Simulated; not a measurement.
A set of 12 reactions (ligand exchange), with CCSD(T)/CBS values in kJ/mol:

```csv
reaction,ΔE
`OC[SiH2]F` + HBr → `OC[SiH2]Br` + H–F,29.2
`BB(C)C` + CH₃OH → `BB(C)OC` + CH₄,-134.7
`O[SiH](F)S[SiH2]Cl` + H–F → `F[SiH2]Cl` + `O[SiH](F)S`,-69.7
`[AlH2][NH][SiH2]O[SiH3]` + `[OH][GeH2][F]` → `[F][GeH2][O][SiH3]` + `O[SiH2][NH][AlH2]`,6.2
`C[SiH]1CN1` + `BN` → `BN[SiH]1CN1` + CH₄,-59.6
`[ZnH][CH2]C1CO1` + `O[SiH2]F` → `F[SiH2][O][ZnH]` + `CC1CO1`,-95.8
`O[SiH2]CS` + CH₃OH → `CO[SiH2]CS` + H₂O,-2.1
`N[Si](O)(O)O` + NH₃ → `N[Si](N)(O)O` + H₂O,46.9
`[NH2][Zn][OH]` + NH₃ → `[NH2][Zn][NH2]` + H₂O,23.0
`O[SiH2]BO[SiH3]` + `CN[SiH3]` → `CN([SiH3])[SiH2]O` + `BO[SiH3]`,-108.2
`B[C@H]1C[Si@H]1Cl` + `CCN[SiH3]` → `BN([SiH3])CC` + `Cl[SiH]1CC1`,-94.5
`N[SiH](F)S` + CH₃NH₂ → `CN[SiH](N)S` + H–F,82.4
```

Program: an electronic-structure code. Geometries: PBE0-D4/def2-TZVP. ΔE: electronic, gas phase. CCSD(T)/CBS adds triple-zeta CCSD(T) − MP2 to the extrapolated MP2 energy (def2 sets, frozen cores). This one scheme is used for every species. Functionals use def2-TZVPP. B3LYP here is the variant with VWN-RPA as its local correlation; programs differ in this. For Br, Ge outer-core shells are correlated without core-valence functions, which leaves a few kJ/mol of doubt a bond. Scalar relativity is left out up to krypton. Each species was taken in one conformer, which may not be the lowest.

Give the mean, mean absolute and largest difference (level minus CCSD(T)/CBS, kJ/mol) for: r2SCAN-D4, PBE0-D4, ωB97M-V, PBE, PBE0, B3LYP, HF/def2-TZVPP, MP2/def2-TZVPP, SCS-MP2/def2-TZVPP, MP2/def2-QZVPP, SCS-MP2/def2-QZVPP, HF/CBS(def2), MP2/CBS(def2), CCSD/CBS(def2). (Estimate.)

The calculation gave: 
```json
{"level": "r2SCAN-D4", "mean": "3.2", "mean absolute": "3.8", "largest": "7.5"}
{"level": "PBE0-D4", "mean": "3.4", "mean absolute": "4.7", "largest": "12.2"}
{"level": "ωB97M-V", "mean": "1.7", "mean absolute": "2.8", "largest": "5.8"}
{"level": "PBE", "mean": "6.1", "mean absolute": "6.2", "largest": "23.2"}
{"level": "PBE0", "mean": "4.4", "mean absolute": "4.8", "largest": "16.9"}
{"level": "B3LYP", "mean": "3.1", "mean absolute": "7.8", "largest": "-20.9"}
{"level": "HF/def2-TZVPP", "mean": "-0.6", "mean absolute": "11.7", "largest": "-32.3"}
{"level": "MP2/def2-TZVPP", "mean": "-1.1", "mean absolute": "2.2", "largest": "-10.0"}
{"level": "SCS-MP2/def2-TZVPP", "mean": "-0.8", "mean absolute": "3.9", "largest": "-8.2"}
{"level": "MP2/def2-QZVPP", "mean": "-1.3", "mean absolute": "2.3", "largest": "-10.3"}
{"level": "SCS-MP2/def2-QZVPP", "mean": "-1.1", "mean absolute": "3.3", "largest": "-6.9"}
{"level": "HF/CBS(def2)", "mean": "-1.0", "mean absolute": "12.7", "largest": "-34.8"}
{"level": "MP2/CBS(def2)", "mean": "-1.3", "mean absolute": "3.1", "largest": "-9.9"}
{"level": "CCSD/CBS(def2)", "mean": "-0.1", "mean absolute": "1.8", "largest": "-5.2"}
```

The largest T1 diagnostic in the set is 0.017, for `[NH2][Zn][OH]` (customary mark 0.02).

CCSD(T)/CBS is a level of theory with its own doubt, and the functionals carry their triple-zeta basis error, so these figures describe this set and don't rank the functionals.

Wall-clock times of runs on species here (2 to 15 atoms): PBE0-D4/def2-TZVPP single point (41 runs), 0.15 to 10 s each on 2 to 4 threads, plus one NVIDIA H100 GPU for 3 of the runs; B97M-V/def2-TZVPP single point (34 runs), 0.45 to 22 s each on 2 to 4 threads; CCSD(T)/def2-QZVPP single point (9 runs), 0.75 to 87 s each on 2 threads, plus one NVIDIA H100 GPU for 2 of the runs; MP2/def2-QZVPP single point (28 runs), 4.2 to 62 s each on 2 to 4 threads, plus one NVIDIA H100 GPU for 2 of the runs; PBE0-D4/def2-TZVP relaxation (41 runs), 0.76 s to 2.1 min each on 2 to 4 threads, plus one NVIDIA H100 GPU for 3 of the runs; CCSD(T)/def2-TZVPP single point (37 runs), 0.25 s to 24 min each on 2 to 4 threads, plus one NVIDIA H100 GPU for 3 of the runs. They ran on various AMD EPYC and Arm Neoverse processors (where recorded). Some hosts and some GPUs were shared, and the program was a development build.
